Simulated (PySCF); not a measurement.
Level of theory: PySCF with TPSSh-D3(BJ)/def2-TZVP // CAM-B3LYP-D3(BJ)/def2-TZVP.

```python
import json, numpy as np
from pyscf import gto, dft
from fastk import lowrank_exchange
atoms = """
B     -0.660423    -1.312127    -0.083734
B     -1.147427     0.187932     0.203078
O     -0.356772     1.091263    -0.349846
B      0.503143    -0.048657     0.031872
H      1.661479     0.081589     0.198631
"""
def scf(charge, spin, dm0=None):
    mol = gto.M(atom=atoms, basis='def2-tzvp', ecp={}, charge=charge, spin=spin, verbose=4, max_memory=3780)
    mf = dft.KS(mol, xc='tpssh').density_fit(auxbasis="def2-universal-jkfit")
    mf.disp = 'd3bj'
    mf.grids.level = 3
    mf.conv_tol = 1e-8
    mf.max_cycle = 60
    mf.kernel(dm0)
    if not mf.converged:
        mf = mf.newton().run(mf.mo_coeff, mf.mo_occ).undo_soscf()
    return mf
mf = scf(0, 0)
lowrank_exchange(mf)  # same exchange matrices as the stock routine, built faster for response steps
e, occ = np.ravel(mf.mo_energy), np.ravel(mf.mo_occ)
ev = 27.211386245988
occupied, empty = np.sort(e[occ > 0]) * ev, np.sort(e[occ == 0]) * ev
print("highest occupied levels (eV):", np.round(occupied[-6:], 3))
print("lowest empty levels (eV):", np.round(empty[:6], 3))
res = dict(converged=bool(mf.converged), energy=mf.e_tot, dispersion=float(mf.get_dispersion()) if mf.do_disp() else 0.0, nlc=bool(mf.do_nlc()), nao=mf.mol.nao, cycles=mf.cycles,
           occupied=occupied[-8:].tolist(), empty=empty[:8].tolist(), dipole=mf.dip_moment().tolist(), s2=float(mf.spin_square()[0]),
           mulliken=mf.mulliken_pop(verbose=3)[1].tolist(), meta_lowdin=mf.mulliken_meta(verbose=3)[1].tolist())
mf.grids = dft.gen_grid.Grids(mf.mol).set(level=2).build()  # coarser grid for the response steps
for singlet, n in ((True, 6), (False, 3)):
    td = mf.TDA(); td.singlet = singlet; td.nstates = n; td.conv_tol = 1e-4; td.kernel(); td.analyze(verbose=3)
    res["singlets" if singlet else "triplets"] = dict(e=(td.e * ev).tolist(), converged=np.ravel(td.converged).tolist(), f=td.oscillator_strength().tolist() if singlet else None)
dm = mf.make_rdm1()
res["vertical"] = []
for charge, spin in [(1, 1)]:
    ion = scf(charge, spin, np.array([dm / 2, dm / 2]) if dm.ndim == 2 else dm.sum(0))
    res["vertical"].append(dict(charge=charge, spin=spin, energy=ion.e_tot, converged=bool(ion.converged), s2=float(ion.spin_square()[0]), homo=float(np.ravel(ion.mo_energy)[np.ravel(ion.mo_occ) > 0].max() * ev)))
json.dump(res, open("result.json", "w"))
```

Output (fastk is a local helper that only speeds up exchange builds; the second block of atomic charges is the meta-Löwdin one):

```
nuclear repulsion = 68.8348599040152
number of shells = 48
number of NR pGTOs = 192
number of NR cGTOs = 130
basis = def2-tzvp
ecp = {}

******** <class 'pyscf.df.df_jk.DFRKS'> ********
method = DFRKS
initial guess = minao
damping factor = 0
level_shift factor = 0
DIIS = <class 'pyscf.scf.diis.CDIIS'>
diis_start_cycle = 1
diis_space = 8
diis_damp = 0
SCF conv_tol = 1e-08
SCF conv_tol_grad = None
SCF max_cycles = 60
direct_scf = False
XC library pyscf.dft.libxc version 7.1.2
    S. Lehtola, C. Steigemann, M. J. T. Oliveira, and M. A. L. Marques,  SoftwareX 7, 1–5 (2018)
XC functionals = tpssh
    V. N. Staroverov, G. E. Scuseria, J. Tao, and J. P. Perdew,  J. Chem. Phys. 119, 12129 (2003)
radial grids:
    Treutler-Ahlrichs [JCP 102, 346 (1995); DOI:10.1063/1.469408] (M4) radial grids

becke partition: Becke, JCP 88, 2547 (1988); DOI:10.1063/1.454033
grids dens level: 3
symmetrized grids: False
small_rho_cutoff = 0
Initial guess from minao.
tot grids = 66032
******** <class 'pyscf.df.df.DF'> ********
auxbasis = def2-universal-jkfit
Calc dispersion correction with DFTD3.
Parameters: xc=tpssh, version=d3bj, atm=False
init E= -150.892747100552
  HOMO = -0.24798356213633  LUMO = -0.197494903757619  gap/eV = 1.37387
cycle= 1 E= -150.209681684495  delta_E= 0.683  |g|= 0.662  |ddm|= 2.05
  HOMO = -0.185289775199958  LUMO = -0.105268068621864  gap/eV = 2.17750
cycle= 2 E= -149.394597011158  delta_E= 0.815  |g|= 1.96  |ddm|= 1.33
  HOMO = -0.192628910188287  LUMO = -0.127440311751673  gap/eV = 1.77387
cycle= 3 E= -150.270986425115  delta_E= -0.876  |g|= 0.267  |ddm|= 1.24
  HOMO = -0.23321678757986  LUMO = -0.165425635572003  gap/eV = 1.84469
cycle= 4 E= -150.277961023401  delta_E= -0.00697  |g|= 0.232  |ddm|= 0.55
  HOMO = -0.221543566902547  LUMO = -0.156238591942671  gap/eV = 1.77704
cycle= 5 E= -150.298969312279  delta_E= -0.021  |g|= 0.0486  |ddm|= 0.285
  HOMO = -0.218578515705403  LUMO = -0.152236481729357  gap/eV = 1.80526
cycle= 6 E= -150.299582021731  delta_E= -0.000613  |g|= 0.0215  |ddm|= 0.0766
  HOMO = -0.218796141747593  LUMO = -0.152416642376068  gap/eV = 1.80628
cycle= 7 E= -150.299741353265  delta_E= -0.000159  |g|= 0.00533  |ddm|= 0.0261
  HOMO = -0.219218715155858  LUMO = -0.152788535034016  gap/eV = 1.80766
cycle= 8 E= -150.299747385651  delta_E= -6.03e-06  |g|= 0.00256  |ddm|= 0.00703
  HOMO = -0.219160084218068  LUMO = -0.152746002808911  gap/eV = 1.80722
cycle= 9 E= -150.299749818164  delta_E= -2.43e-06  |g|= 0.000605  |ddm|= 0.00288
  HOMO = -0.219141657283565  LUMO = -0.152720683882119  gap/eV = 1.80741
cycle= 10 E= -150.299749953427  delta_E= -1.35e-07  |g|= 8.04e-05  |ddm|= 0.000842
  HOMO = -0.219143638077735  LUMO = -0.152723494756536  gap/eV = 1.80738
cycle= 11 E= -150.299749954361  delta_E= -9.34e-10  |g|= 6.2e-05  |ddm|= 0.000145
  HOMO = -0.21913761937039  LUMO = -0.152720437279896  gap/eV = 1.80730
Extra cycle  E= -150.299749940035  delta_E= 1.43e-08  |g|= 0.000218  |ddm|= 0.000285
converged SCF energy = -150.299749940035
highest occupied levels (eV): [-14.095 -12.153 -11.64  -10.735  -7.629  -5.963]
lowest empty levels (eV): [-4.156 -3.068 -0.603  0.154  1.597  1.948]
Calc dispersion correction with DFTD3.
Parameters: xc=tpssh, version=d3bj, atm=False
Dipole moment(X, Y, Z, Debye):  0.40224,  1.06879,  1.64281
 ** Mulliken atomic charges  **
charge of    0B =     -0.17532
charge of    1B =      0.11764
charge of    2O =     -0.18238
charge of    3B =      0.15885
charge of    4H =      0.08121
 ** Mulliken atomic charges  **
charge of    0B =     -0.10882
charge of    1B =      0.21861
charge of    2O =     -0.31303
charge of    3B =      0.15364
charge of    4H =      0.04960
tot grids = 50208

******** <class 'pyscf.tdscf.rks.TDA'> for <class 'pyscf.df.df_jk.DFRKS'> ********
nstates = 6 singlet
deg_eia_thresh = 1.000e-03
wfnsym = None
conv_tol = 0.0001
eigh lindep = 1e-12
eigh level_shift = 0
eigh max_cycle = 100

Excitation energies (eV)
[1.76751466 2.43273355 2.91092394 4.67189195 5.24255574 6.04573103]

** Singlet excitation energies and oscillator strengths **
Excited State   1:      1.76751 eV    701.46 nm  f=0.0312
Excited State   2:      2.43273 eV    509.65 nm  f=0.0167
Excited State   3:      2.91092 eV    425.93 nm  f=0.0066
Excited State   4:      4.67189 eV    265.38 nm  f=0.0885
Excited State   5:      5.24256 eV    236.50 nm  f=0.0612
Excited State   6:      6.04573 eV    205.08 nm  f=0.0571

******** <class 'pyscf.tdscf.rks.TDA'> for <class 'pyscf.df.df_jk.DFRKS'> ********
nstates = 3 triplet
deg_eia_thresh = 1.000e-03
wfnsym = None
conv_tol = 0.0001
eigh lindep = 1e-12
eigh level_shift = 0
eigh max_cycle = 100

Excitation energies (eV)
[0.04180739 1.74984292 2.08620593]

** Triplet excitation energies and oscillator strengths **
Excited State   1:      0.04181 eV  29656.05 nm  f=0.0000
Excited State   2:      1.74984 eV    708.54 nm  f=0.0000
Excited State   3:      2.08621 eV    594.30 nm  f=0.0000

nuclear repulsion = 68.8348599040152
number of shells = 48
number of NR pGTOs = 192
number of NR cGTOs = 130
basis = def2-tzvp
ecp = {}

******** <class 'pyscf.df.df_jk.DFUKS'> ********
method = DFUKS
initial guess = minao
damping factor = 0
level_shift factor = 0
DIIS = <class 'pyscf.scf.diis.CDIIS'>
diis_start_cycle = 1
diis_space = 8
diis_damp = 0
SCF conv_tol = 1e-08
SCF conv_tol_grad = None
SCF max_cycles = 60
direct_scf = False
number electrons alpha = 12  beta = 11
XC library pyscf.dft.libxc version 7.1.2
    S. Lehtola, C. Steigemann, M. J. T. Oliveira, and M. A. L. Marques,  SoftwareX 7, 1–5 (2018)
XC functionals = tpssh
    V. N. Staroverov, G. E. Scuseria, J. Tao, and J. P. Perdew,  J. Chem. Phys. 119, 12129 (2003)
radial grids:
    Treutler-Ahlrichs [JCP 102, 346 (1995); DOI:10.1063/1.469408] (M4) radial grids

becke partition: Becke, JCP 88, 2547 (1988); DOI:10.1063/1.454033
grids dens level: 3
symmetrized grids: False
small_rho_cutoff = 0
tot grids = 66032
******** <class 'pyscf.df.df.DF'> ********
auxbasis = def2-universal-jkfit
Calc dispersion correction with DFTD3.
Parameters: xc=tpssh, version=d3bj, atm=False
init E= -150.299749940035
  alpha nocc = 12  HOMO = -0.219160519695233  LUMO = -0.152735560390379
  beta  nocc = 11  HOMO = -0.280344377761157  LUMO = -0.219160519695233

WARN: HOMO -0.219160519695233 >= LUMO -0.219160519695233

cycle= 1 E= -149.943738116429  delta_E= 0.356  |g|= 0.196  |ddm|= 0.545
  alpha nocc = 12  HOMO = -0.593419997677323  LUMO = -0.465192933724637
  beta  nocc = 11  HOMO = -0.585122792850896  LUMO = -0.495783429364717
  HOMO = -0.585122792851  LUMO = -0.495783429365  gap/eV = 2.43105
cycle= 2 E= -149.940923657117  delta_E= 0.00281  |g|= 0.239  |ddm|= 0.584
  alpha nocc = 12  HOMO = -0.538919094255807  LUMO = -0.400039091961659
  beta  nocc = 11  HOMO = -0.547338960421769  LUMO = -0.438420407776288
  HOMO = -0.538919094256  LUMO = -0.438420407776  gap/eV = 2.73471
cycle= 3 E= -149.977485342333  delta_E= -0.0366  |g|= 0.135  |ddm|= 0.277
  alpha nocc = 12  HOMO = -0.534169317676278  LUMO = -0.394139779666894
  beta  nocc = 11  HOMO = -0.540507234336996  LUMO = -0.426676739675806
  HOMO = -0.534169317676  LUMO = -0.426676739676  gap/eV = 2.92502
cycle= 4 E= -149.985177244441  delta_E= -0.00769  |g|= 0.0439  |ddm|= 0.0909
  alpha nocc = 12  HOMO = -0.531665240727564  LUMO = -0.388500872441359
  beta  nocc = 11  HOMO = -0.53479387935807  LUMO = -0.422324189597408
  HOMO = -0.531665240728  LUMO = -0.422324189597  gap/eV = 2.97532
cycle= 5 E= -149.985862007095  delta_E= -0.000685  |g|= 0.0193  |ddm|= 0.0385
  alpha nocc = 12  HOMO = -0.531174033754183  LUMO = -0.386012074755737
  beta  nocc = 11  HOMO = -0.53557778756695  LUMO = -0.422016968559376
  HOMO = -0.531174033754  LUMO = -0.422016968559  gap/eV = 2.97032
cycle= 6 E= -149.986139283432  delta_E= -0.000277  |g|= 0.00409  |ddm|= 0.0196
  alpha nocc = 12  HOMO = -0.531389468786582  LUMO = -0.385143816173489
  beta  nocc = 11  HOMO = -0.535664054376603  LUMO = -0.422500447935342
  HOMO = -0.531389468787  LUMO = -0.422500447935  gap/eV = 2.96302
cycle= 7 E= -149.986179664454  delta_E= -4.04e-05  |g|= 0.00272  |ddm|= 0.011
  alpha nocc = 12  HOMO = -0.53150421373053  LUMO = -0.384845145039005
  beta  nocc = 11  HOMO = -0.535614280557198  LUMO = -0.422729073293855
  HOMO = -0.531504213731  LUMO = -0.422729073294  gap/eV = 2.95992
cycle= 8 E= -149.986196481197  delta_E= -1.68e-05  |g|= 0.0014  |ddm|= 0.00641
  alpha nocc = 12  HOMO = -0.531398195943571  LUMO = -0.384211510537781
  beta  nocc = 11  HOMO = -0.53565935589641  LUMO = -0.422972345777435
  HOMO = -0.531398195944  LUMO = -0.422972345777  gap/eV = 2.95042
cycle= 9 E= -149.986206520909  delta_E= -1e-05  |g|= 0.000645  |ddm|= 0.007
  alpha nocc = 12  HOMO = -0.531389387496964  LUMO = -0.384119149735227
  beta  nocc = 11  HOMO = -0.535633572296206  LUMO = -0.422958820872534
  HOMO = -0.531389387497  LUMO = -0.422958820873  gap/eV = 2.95055
cycle= 10 E= -149.986208520938  delta_E= -2e-06  |g|= 0.00033  |ddm|= 0.00298
  alpha nocc = 12  HOMO = -0.531424112268684  LUMO = -0.384116257789838
  beta  nocc = 11  HOMO = -0.535671092269322  LUMO = -0.422984422707458
  HOMO = -0.531424112269  LUMO = -0.422984422707  gap/eV = 2.95079
cycle= 11 E= -149.98620908204  delta_E= -5.61e-07  |g|= 0.00015  |ddm|= 0.00165
  alpha nocc = 12  HOMO = -0.531425205559788  LUMO = -0.384118560470586
  beta  nocc = 11  HOMO = -0.535656749625286  LUMO = -0.422936305579562
  HOMO = -0.53142520556  LUMO = -0.42293630558  gap/eV = 2.95213
cycle= 12 E= -149.986209224791  delta_E= -1.43e-07  |g|= 3.89e-05  |ddm|= 0.0011
  alpha nocc = 12  HOMO = -0.531433139334805  LUMO = -0.38412826604894
  beta  nocc = 11  HOMO = -0.535661893515098  LUMO = -0.422931549271375
  HOMO = -0.531433139335  LUMO = -0.422931549271  gap/eV = 2.95248
cycle= 13 E= -149.986209229708  delta_E= -4.92e-09  |g|= 1.1e-05  |ddm|= 0.000196
  alpha nocc = 12  HOMO = -0.53143163772254  LUMO = -0.384128890520213
  beta  nocc = 11  HOMO = -0.535659773300498  LUMO = -0.422928676307865
  HOMO = -0.531431637723  LUMO = -0.422928676308  gap/eV = 2.95252
Extra cycle  E= -149.986209229802  delta_E= -9.44e-11  |g|= 1.31e-05  |ddm|= 2.16e-05
converged SCF energy = -149.986209229802  <S^2> = 0.76555776  2S+1 = 2.0154977
```

Cost: very roughly 3 core-minutes.
